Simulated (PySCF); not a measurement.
Can point charges reproduce the dipole moment of cis-Ru(CN)2(CO)4, `N#[C][Ru]([C]#N)(<-[C-]#[O+])(<-[C-]#[O+])(<-[C-]#[O+])<-[C-]#[O+]`?

Coordinates (PBE0-D3(BJ)/def2-SVP, Å) and charges (e) from the PBE0/pcSseg-1 (def2-TZVP on Ru) density (PySCF):

| atom | x | y | z | Mulliken | ESP-fitted |
| --- | --- | --- | --- | --- | --- |
| Ru1 | -0.108 | -0.003 | -0.111 | -1.0837 | -1.5342 |
| C2 | -0.108 | -0.021 | 1.930 | +0.1641 | +0.3934 |
| N3 | -0.150 | -0.032 | 3.091 | -0.2780 | -0.4913 |
| C4 | 0.021 | 0.015 | -2.068 | +0.4600 | +0.5784 |
| O5 | 0.124 | 0.027 | -3.195 | -0.1646 | -0.1915 |
| C6 | 1.933 | 0.000 | -0.063 | +0.1640 | +0.3986 |
| N7 | 3.094 | -0.001 | -0.074 | -0.2778 | -0.4940 |
| C8 | -2.067 | -0.007 | -0.026 | +0.4601 | +0.5767 |
| O9 | -3.196 | -0.011 | 0.053 | -0.1645 | -0.1899 |
| C10 | 0.047 | 1.943 | 0.065 | +0.5091 | +0.6617 |
| O11 | 0.187 | 3.053 | 0.216 | -0.1489 | -0.1855 |
| C12 | 0.054 | -1.952 | 0.035 | +0.5088 | +0.6645 |
| O13 | 0.199 | -3.063 | 0.170 | -0.1486 | -0.1869 |

**Question.** Compute μ = Σ q r for each scheme (1 e·Å = 4.803 D) and compare with the dipole of the full density.

**Answer.** The full density gives (-5.56, 0.04, -5.70) D, 7.97 D in size; dipole vectors point from the negative to the positive end.

```tsv
scheme	μx	μy	μz	size (D)	share of the full size (%)	angle to the full dipole (°)
Mulliken	-4.05	0.03	-4.15	5.80	73	0
ESP-fitted	-5.59	0.04	-5.73	8.00	100	0
```

**Question.** Which set comes closest?

**Answer.** Length of the difference vector: ESP-fitted 0.03 D, Mulliken 2.16 D. Closest: ESP-fitted. ESP charges are fitted to the potential around the molecule, whose slowest-falling term is the dipole's. The schemes that divide the density aren't constrained to reproduce the dipole.

**Question.** With the origin at the mean of the coordinates, (0.002, -0.004, 0.002) Å, which are the largest single terms, by size, of the ESP-fitted dipole along the direction of the full one?

**Answer.** N7 +5.00, N3 +4.97, C4 +4.08, C8 +4.06, C6 -2.49 D; all 13 atoms together +8.00 D. The single terms depend on the origin, their sum doesn't.

**Question.** Give the size of the full dipole in other units.

**Answer.** 7.97 D = 3.134 au = 1.659 e·Å = 26.57 × 10⁻³⁰ C·m.

Geometry: PBE0-D3(BJ)/def2-SVP; no solvent, vibrations or thermal averaging. Atoms past krypton carry effective core potentials; spin–orbit coupling is left out.

Timing: the PBE0/pcSseg-1 Ru:def2-TZVP NMR shielding run behind this (13 atoms in its input) took 2.5 min of wall time on one thread of Arm Neoverse N1, with a peak memory of 1.4 GiB. The host was shared, so the time is rough.
